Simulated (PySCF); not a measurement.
Isomers C5H7NO3Si:

A. SMILES C/C=C(/C#N)O[SiH2]OC=O
B. `[Si@H](OC(C#C)=O)(C)NC=O`
C. `O=CO[Si@@H](O)n1cccc1`
D. `InChI=1S/C5H7NO3Si/c1-2-4(5(7)8)9-10-3-6/h2,4H,1,10H2,(H,7,8)/t4-/m0/s1`
E. `InChI=1S/C5H7NO3Si/c1-9-4(8)5(10,2-6)3-7/h3H,1,10H3/t5-/m1/s1`
F. `CC(=O)c1nocc1O[SiH3]`

Spectrum 1. 1H NMR (500 MHz, computed): δ 10.15 (s, 1H), 4.24 (s, 3H), 4.14 (s, 3H). 13C{1H} NMR (computed): δ 199.2 (CH), 175.5 (C), 117.3 (C), 55.3 (CH3), 47.0 (C).

Spectrum 2. 1H NMR (500 MHz, computed): δ 8.23 (s, 1H), 6.91 (m, 2H), 6.68 (m, 2H), 5.64 (s, 1H), 3.84 (br s, 1H). 13C{1H} NMR (computed): δ 167.1 (CH), 124.3 (CH), 118.1 (CH).

Spectrum 3. 1H NMR (500 MHz, computed): δ 8.43 (s, 1H), 6.76 (br s, 1H), 5.62 (q, 1H), 2.43 (s, 1H), 0.67 (d, 3H). 13C{1H} NMR (computed): δ 168.7 (CH), 156.7 (C), 83.9 (CH), 80.0 (C), 1.6 (CH3).

Spectrum 4. 1H NMR (500 MHz, computed): δ 8.34 (s, 1H), 5.14 (s, 3H), 2.75 (s, 3H). 13C{1H} NMR (computed): δ 196.0 (C), 156.6 (C), 149.5 (C), 148.7 (CH), 31.1 (CH3).

Spectrum 5. 1H NMR (500 MHz, computed): δ 8.01 (s, 1H), 6.16 (q, 1H), 5.35 (s, 2H), 2.09 (d, 3H). 13C{1H} NMR (computed): δ 163.9 (CH), 137.9 (CH), 129.9 (C), 120.5 (C), 14.9 (CH3).

Spectrum 6. 1H NMR (500 MHz, computed): δ 6.68 (br s, 1H), 6.18 (m, 1H), 6.17 (m, 1H), 5.92 (m, 1H), 5.31 (d, 1H), 5.30 (m, 1H), 5.28 (m, 1H). 13C{1H} NMR (computed): δ 182.3 (C), 139.6 (CH), 127.8 (C), 125.0 (CH2), 75.9 (CH).

Computational details: σ from GIAO-PBE0/pcSseg-1, coordinates at the GFN2-xTB level, in PySCF 2.14.0 with density-fitted response routines (isolated molecule, one averaged value for each set of equivalent atoms, one conformer, relativity neglected).

Chemical shifts δ = σref − σ; TMS for 1H (σref 31.72), 13C (σref 186.93), all at this level. Where no couplings were computed, multiplicities follow the n + 1 count of equivalent neighbours, and m marks all less simple cases (inequivalent or close neighbours, rings, F or P nearby). Acid and N–H amide carbonyl carbons lie up to 10 ppm further downfield in solution (hydrogen bonding). Shifts are as computed. Against solution values, carbons near 30 ppm lie about +3 ppm off and those near 130 ppm about +5 ppm. Of 1309 compounds with measured shifts, 239 miss one by over three times the rms of a fit or turn the order of signals round; such compounds aren't used in these exercises. OH and NH positions are gas-phase values without hydrogen bonding to other molecules.

**Question.** Match each spectrum to its structure.

**Answer.** 1–E, 2–C, 3–B, 4–F, 5–A, 6–D.

- Spectrum 1 (E): 5 13C signals; δC 199.2 is an aldehyde carbonyl carbon; δC 175.5 is an ester carbonyl carbon.
- Spectrum 2 (C): 3 13C signals; δH 6.91 is the hydrogen on an aromatic CH next to a ring nitrogen; δH 6.68 is the hydrogen on an aromatic CH.
- Spectrum 3 (B): 5 13C signals; δC 168.7 is an amide carbonyl carbon; δC 83.9 is a terminal alkyne carbon.
- Spectrum 4 (F): 5 13C signals; δC 196.0 is a ketone carbonyl carbon; δC 149.5 is an aromatic carbon bearing oxygen.
- Spectrum 5 (A): 5 13C signals; δC 129.9 is an alkene carbon bearing oxygen; δC 120.5 is a nitrile carbon.
- Spectrum 6 (D): 5 13C signals; δC 182.3 is a carboxylic acid carbon; δC 139.6 is an alkene CH.

Timing: 6 timed runs behind this (PBE0/pcSseg-1 NMR shielding; inputs of 17 atoms) took 63 to 94 s of wall time each (median 76 s), on one thread of Arm Neoverse N1 or Arm Neoverse V1. The hosts were shared with other jobs.
